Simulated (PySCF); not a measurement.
## Partial charges of Se(GeH3)2

Species: Se(GeH3)2.
Z-matrix (Å and degrees, PBE0-D3(BJ)/def2-SVP geometry), rows numbered from 1:
```
Se
Ge  1  2.3563
H   2  1.5355  1  105.92
H   2  1.5391  1  110.11  3  -119.70
H   2  1.5394  1  109.90  3   119.54
Ge  1  2.3562  2   95.25  3  -175.91
H   6  1.5358  1  105.86  2  -172.61
H   6  1.5391  1  110.15  2    67.86
H   6  1.5397  1  110.02  2   -53.12
```

Density: PBE0/pcSseg-1 (pcSseg-2 on Ge) (PySCF); schemes: Mulliken, IAO, Hirshfeld and ESP-fitted. Geometry: PBE0-D3(BJ)/def2-SVP; no solvent, vibrations or thermal averaging. The calculation is non-relativistic, for germanium and selenium too.

Question: Do the Mulliken, IAO, Hirshfeld and ESP-fitted schemes agree on where the charge is lowest?

Answer: All schemes agree: Mulliken Se1 (-0.148); IAO Se1 (-0.297); Hirshfeld Se1 (-0.141); ESP-fitted Se1 (-0.182).

Question: For which atoms does the sign change between the 4 schemes (beyond +0.03 e in one, beyond −0.03 e in another)?

Answer: H3 and H7.

Question: At which atom do the 4 schemes differ most?

Answer: At Ge6: from +0.029 (ESP-fitted) to +0.376 e (IAO), 0.347 e apart.

Question: Tabulate the Mulliken, IAO, Hirshfeld and ESP-fitted charges.

Answer: In e:

```tsv
atom	environment	Mulliken	IAO	Hirshfeld	ESP-fitted
Se1	selenium bonded to 2 Ge	-0.148	-0.297	-0.141	-0.182
Ge2	germanium bonded to Se and 3 H	+0.069	+0.376	+0.262	+0.051
H3	hydrogen on Ge2	+0.007	-0.064	-0.061	+0.036
H4	hydrogen on Ge2	-0.001	-0.081	-0.065	+0.003
H5	hydrogen on Ge2	-0.001	-0.082	-0.065	+0.004
Ge6	germanium bonded to Se and 3 H	+0.069	+0.376	+0.262	+0.029
H7	hydrogen on Ge6	+0.007	-0.064	-0.061	+0.041
H8	hydrogen on Ge6	-0.001	-0.082	-0.066	+0.009
H9	hydrogen on Ge6	-0.001	-0.081	-0.065	+0.010
```

Mean size of the charges over all atoms: IAO 0.167 e, Hirshfeld 0.116 e, ESP-fitted 0.041 e, Mulliken 0.034 e. Each set sums to the total charge, 0, to within 0.001 e. The ESP scheme fits charges at the nuclei, held to the total charge, to the electrostatic potential on points at 1.4 to 2.0 times the van der Waals radii. The IAO scheme counts the electrons in orthogonalised intrinsic atomic orbitals, a minimal basis polarised so that it spans the occupied orbitals exactly.

Question: How many electrons does the ESP-fitted scheme count on Se1?

Answer: Z − q = 34 − (-0.182) = 34.182.

Question: Sum the charges by element, for elements with more than one atom.

Answer: 
| element | atoms | Mulliken | IAO | Hirshfeld | ESP-fitted |
| --- | --- | --- | --- | --- | --- |
| Ge | 2 | +0.137 | +0.752 | +0.524 | +0.081 |
| H | 6 | +0.011 | -0.455 | -0.383 | +0.102 |

Timing: the PBE0/pcSseg-1 Ge:pcSseg-2 NMR shielding run behind this (9 atoms in its input) took 88 s (wall time) on one thread of Intel Xeon at 2.5 GHz, with a peak memory of 1.1 GiB. The host was shared with other jobs, which can slow a run.
